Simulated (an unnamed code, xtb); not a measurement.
## Isomers of C6H8FP in order of energy

8 gas-phase structures of C6H8FP, from a drawn sample of its isomers (lower ones may exist). Each was relaxed with GFN2-xTB; where two conformers were screened, the lower at r2SCAN-D4/def2-SVP//GFN2-xTB is listed:

A. `C=CC1=C(F)CPC1`, a singlet
B. `F/C=P/C1=CCCC1`, a singlet
C. `CP1C=CC(F)C=C1`, a singlet
D. `CCP1C=CC=C1F`, a singlet
E. `C=CP1CC=C(F)C1`, a singlet
F. `C=CC1=C(F)CCP1`, a singlet
G. `CC1=CC(C)=C(F)P1`, a singlet
H. `CC1=CP(C)C=C1F`, a singlet

Task: Which do you expect lowest at r2SCAN-D4/def2-SVP//GFN2-xTB, and how would the others follow?

Result: Calculated order at r2SCAN-D4/def2-SVP//GFN2-xTB: H (0.0), G (6.8), A (8.6), F (9.6), D (10.2), C (12.6), E (15.3), B (20.0) kcal/mol. Less than 1 kcal/mol parts A and F; F and D, so the order within those pairs means little.

Energies above the lowest of each column, in kcal/mol; the last columns are at r2SCAN-D4/def2-SVP geometries and were run for some of them only (a dash: not run or not comparable):

```json
{"structure": "H", "GFN2-xTB": "0.5", "HF/STO-3G": "0.0", "r2SCAN-D4/def2-SVP//GFN2-xTB": "0.0", "r2SCAN-D4/def2-SVP": "0.0", "CCSD(T)/def2-SVP + ΔMP2/def2-TZVPP": "0.0"}
{"structure": "G", "GFN2-xTB": "0.0", "HF/STO-3G": "3.8", "r2SCAN-D4/def2-SVP//GFN2-xTB": "6.8", "r2SCAN-D4/def2-SVP": "6.7", "CCSD(T)/def2-SVP + ΔMP2/def2-TZVPP": "7.8"}
{"structure": "A", "GFN2-xTB": "6.7", "HF/STO-3G": "10.8", "r2SCAN-D4/def2-SVP//GFN2-xTB": "8.6", "r2SCAN-D4/def2-SVP": "8.7", "CCSD(T)/def2-SVP + ΔMP2/def2-TZVPP": "8.1"}
{"structure": "F", "GFN2-xTB": "7.0", "HF/STO-3G": "12.3", "r2SCAN-D4/def2-SVP//GFN2-xTB": "9.6", "r2SCAN-D4/def2-SVP": "9.6", "CCSD(T)/def2-SVP + ΔMP2/def2-TZVPP": "9.1"}
{"structure": "D", "GFN2-xTB": "8.1", "HF/STO-3G": "5.6", "r2SCAN-D4/def2-SVP//GFN2-xTB": "10.2", "r2SCAN-D4/def2-SVP": "10.1", "CCSD(T)/def2-SVP + ΔMP2/def2-TZVPP": "9.5"}
{"structure": "C", "GFN2-xTB": "15.1", "HF/STO-3G": "13.5", "r2SCAN-D4/def2-SVP//GFN2-xTB": "12.6", "r2SCAN-D4/def2-SVP": "12.7", "CCSD(T)/def2-SVP + ΔMP2/def2-TZVPP": "–"}
{"structure": "E", "GFN2-xTB": "14.1", "HF/STO-3G": "11.9", "r2SCAN-D4/def2-SVP//GFN2-xTB": "15.3", "r2SCAN-D4/def2-SVP": "–", "CCSD(T)/def2-SVP + ΔMP2/def2-TZVPP": "–"}
{"structure": "B", "GFN2-xTB": "13.8", "HF/STO-3G": "22.1", "r2SCAN-D4/def2-SVP//GFN2-xTB": "20.0", "r2SCAN-D4/def2-SVP": "–", "CCSD(T)/def2-SVP + ΔMP2/def2-TZVPP": "–"}
```

CCSD(T)/def2-SVP + ΔMP2/def2-TZVPP puts H lowest of those it was run on; GFN2-xTB picks G. Flexible structures stand in one conformer each, not always the lowest. Frequencies (GFN2-xTB) were run for A, D, F, G, H alone. The ΔMP2 step shifts differences by up to 3.6 kcal/mol, which makes them less sure. ΔMP2 is the change of the MP2 energy from the smaller to the larger basis.

Over these structures GFN2-xTB departs from r2SCAN-D4/def2-SVP//GFN2-xTB by 2.2 kcal/mol on average once a common shift is removed. The r2SCAN-D4/def2-SVP//GFN2-xTB energy: about 2.4 s on a shared host (unnamed code, xtb 6.7.1).

Hardware used for the timed runs behind this: 4 threads of Arm Neoverse V1. The machines were shared with other jobs. The unnamed code was a development build.
